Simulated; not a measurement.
Question: Calculated with a radial shooting solver on a logarithmic mesh with Libxc functionals: scalar-relativistic Kohn-Sham, LB94 model potential, spin-polarised, spherical densities, finite nucleus; open shells are filled with parallel spins first (spin-orbit coupling, left out, can overturn this in heavy ions); Fermi nuclear charge, rms radius of each element as measured or else 0.836 A^(1/3) + 0.57 fm. Response by self-consistent Sternheimer equations with the Hartree and adiabatic LDA kernel, the relativistic mass of each level held fixed and spin-orbit coupling left out. For heavy and open-shell atoms this level of theory can miss by tens of per cent. Rank Ho, Dy3+, Te, F, Fm3+, Cl, Tc (NIST ground configurations) by static dipole polarisability, largest first.

Answer: Ho 109.3, Tc 61.00, Te 36.63, Cl 14.94, Fm3+ 6.709, Dy3+ 5.219, F 3.543 bohr^3.

Cost: 7 timed runs behind this took 0.24 to 3.3 s of wall time each (median 1.1 s), on one thread (processor not recorded).
